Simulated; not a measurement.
Final energies of InH in kcal/mol relative to the state "singlet", each level at its own relaxed geometry (unnamed code in def2-TZVP with def2 ECPs; correlated levels with the program's default frozen cores; open shells unrestricted; singlets unrestricted at r2SCANh, unrestricted at CAM-B3LYP, restricted at MP2, restricted at CCSD(T)). Multiplicity 5 is not shown (unconverged, doubtful, dissociated or too high). A few starts can't show that the lowest structure is among them.

The multiplicity alone is fixed; the levels may sit in different spatial states of the open shells.

CCSD(T) started from a stationary point reached with r2SCANh/def2-TZVP with def2 ECPs; MP2 started from a stationary point reached with r2SCANh/def2-TZVP with def2 ECPs, and so inherits that basin.

The structure taken as zero, at frozen-core CCSD(T)/def2-TZVP with def2 ECPs:

```xyz
2

In     0.5092     0.1741    -0.7432
H     -0.5092    -0.1741     0.7432
```
Charge 0, spin multiplicity 1.

```json
[
 {"state": "triplet", "ends at CCSD(T) as": "bonds of the start (C∞v)", "r2SCANh": "43.1", "CAM-B3LYP": "49.0", "MP2": "47.9", "CCSD(T)": "47.0"},
 {"state": "singlet", "ends at CCSD(T) as": "bonds of the start (C∞v)", "r2SCANh": "0.0", "CAM-B3LYP": "0.0", "MP2": "0.0", "CCSD(T)": "0.0"}
]
```

Frozen orbitals beyond the core potentials: 4. Spin–orbit coupling is left out, which matters for heavy atoms.
